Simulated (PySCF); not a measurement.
NQR parameters of SMILES C[N]=[W]([Cl])([Cl])=[N]C, C₂H₆Cl₂N₂W

Geometry:
```tsv
atom	x (Å)	y (Å)	z (Å)
W1	-1.186	0.032	-0.892
N2	-1.224	-0.031	0.847
C3	-0.749	-0.077	2.182
H4	-0.252	0.869	2.456
H5	-1.584	-0.237	2.884
H6	-0.023	-0.896	2.323
N7	0.476	0.033	-1.399
C8	1.890	0.026	-1.314
H9	2.334	-0.118	-2.313
H10	2.262	0.983	-0.910
H11	2.250	-0.786	-0.659
Cl12	-2.045	2.080	-1.514
Cl13	-2.118	-1.931	-1.670
```

Calculated values (PySCF 2.14.0): field gradients with picture change, PBE0/pcSseg-1 (x2c-TZVPall-2c with s functions decontracted on W, pcSseg-1 with s functions decontracted on Cl), two-component X2C with spin–orbit coupling (screened-nuclear two-electron part), gas phase, Gaussian nuclear model, PBE0-D3(BJ)/def2-SVP geometry.

Quadrupole moments (barn): 35Cl -0.08165, 14N 0.02044.

(1) Give Vzz, the asymmetry η and eQq/h.

(2) Where would the pure NQR of 35Cl at Cl12/Cl13 lie?

(3) What do the heavy atoms' gradients become without picture change?

Answers

(1) 
```tsv
nucleus	atoms	Vzz (au)	η	eQq/h (MHz)
35Cl	Cl12/Cl13	1.526	0.46	-29.3
14N	N2/N7	-0.288	0.30	-1.38
```

(2) I = 3/2: ν = ½|eQq/h|(1 + η²/3)^½ = 15 MHz, an estimate for the free molecule; solids mostly lie some per cent lower.

(3) 
```
atoms  with picture change  without
   W1               -2.417   -2.493
```

Vzz in au. Without picture change the untransformed operator acts on decoupled orbitals, whose amplitude near the nucleus is too large.

The PySCF run behind this (13 atoms in its input) took 13 min (wall time) on one thread of Arm Neoverse V1, with a peak memory of 2 GiB. The host was shared with other jobs, which can slow a run.
